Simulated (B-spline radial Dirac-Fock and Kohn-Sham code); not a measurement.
## Elastic scattering of 217 eV positrons by atomic oganesson

Level of theory: relativistic (Dirac) partial waves in the static field of the Dirac-Fock atom, without polarisation or absorption potentials; a radial atomic solver. Below a few hundred eV the neglected polarisation potential matters, most of all at small angles.

```csv
θ (°),dσ/dΩ (a₀²/sr)
0,118
0.5,117
1,116
2,113
4,101
8,66.9
12,36.4
16,18.2
24,5.62
32,2.78
45,1.28
60,0.657
75,0.400
90,0.274
105,0.204
120,0.163
135,0.138
150,0.123
165,0.115
180,0.113
```

**Question.** What integrated cross sections go with this distribution?

**Answer.** The total elastic cross section is 21.8 a₀², the first transport cross section 3.81 a₀² and the second, weighted with (3/2) sin²θ, 6.49 a₀². The mean deflection is ⟨1 − cos θ⟩ = 0.175, and 5.0 % of the collisions scatter beyond 90°.

Phase shifts modulo π (rad) for κ = −1 to −5: -0.987, 0.221, 1.108, -1.404, -0.966.

Values without a named source are computed, but for edge energies of neutral atoms, which are taken from tables.
